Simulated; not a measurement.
`[SiH3][Al]1[BH][SiH2]1` + `BO` → `B[O][Al]1[BH][SiH2]1` + SiH₄ at 600 K and 1 bar (cleavage of the Al–Si bond).

Gas-phase electronic energies from the program, PBE0-D4/def2-TZVP geometries. CCSD(T)/CBS is the MP2 limit (def2-TZVPP, def2-QZVPP) plus CCSD(T) − MP2 in def2-TZVPP, frozen cores. This one scheme is used for every species. Each species was taken in one conformer, which may not be the lowest. Close contacts that the SMILES don't draw, and that count in the energies: H···Al 1.90 Å in `[SiH3][Al]1[BH][SiH2]1`; H···Al 1.94 Å in `B[O][Al]1[BH][SiH2]1`.

```
                 species  CCSD(T)/CBS energy (Eh)  H − E (kJ/mol)  S (J/(mol·K))
`[SiH3][Al]1[BH][SiH2]1`               -848.49833           207.2          469.7
                    `BO`               -101.80414           119.7          267.1
  `B[O][Al]1[BH][SiH2]1`               -658.87980           209.6          482.9
                    SiH₄               -291.46306           108.7          242.3
```

H − E and S are ideal-gas, rigid-rotor, harmonic terms from PBE0-D4/def2-TZVP, for one conformer and one mirror image of each species. 1 Eh = 2625.50 kJ/mol, R = 8.31446 J/(mol·K).

**Question.** By hand: ΔE, ΔH, ΔS and ΔG.

**Answer.** ΔE = (-658.87980) + (-291.46306) − (-848.49833) − (-101.80414) = -0.04039 Eh = -106.0 kJ/mol. Δ(H − E) = 209.6 + 108.7 − 207.2 − 119.7 = -8.6, so ΔH = -114.6 kJ/mol. ΔS = 482.9 + 242.3 − 469.7 − 267.1 = -11.6 J/(mol·K). ΔG = -114.6 − 600 × (-11.6)/1000 = -107.6 kJ/mol.

**Question.** By hand: the equilibrium constant, and the temperature at which ΔG would vanish if ΔH and ΔS stayed fixed.

**Answer.** log₁₀ K = −ΔG/(RT ln 10) = 9.4. ΔG = 0 at ΔH/ΔS = 9879 K, far beyond where these terms or the molecules hold.

The number of gas molecules stays the same, so ΔS is small and ΔH decides. A doubt of 5 kJ/mol in ΔE shifts log₁₀ K by 0.4 here. Other conformers and mirror images would add mixing entropy, several J/(mol·K) or more a flexible species. Modes under 60 cm⁻¹, often nearly free rotors, make the harmonic entropy too high. These are equilibria of isolated gas molecules and say nothing of rates. Largest T1 diagnostic: 0.016 (customary marks: 0.02 for closed shells, 0.045 for open ones).

Wall-clock times of runs on species here (5 to 10 atoms): PBE0-D4/def2-TZVPP single point (4 runs), 0.45 to 6 s each; CCSD(T)/def2-QZVPP single point (2 runs), 12 to 37 s each; MP2/def2-QZVPP single point (2 runs), 23 to 50 s each; PBE0-D4/def2-TZVP relaxation (4 runs), 2 s to 3.7 min each; PBE0-D4/def2-TZVP vibrational analysis (4 runs), 9 s to 4 min each; CCSD(T)/def2-TZVPP single point (4 runs), 1 s to 11 min each. They ran on 2 threads of Arm Neoverse V1 or Arm Neoverse V2 (where recorded). Some hosts were shared with other jobs. The program was a development build.
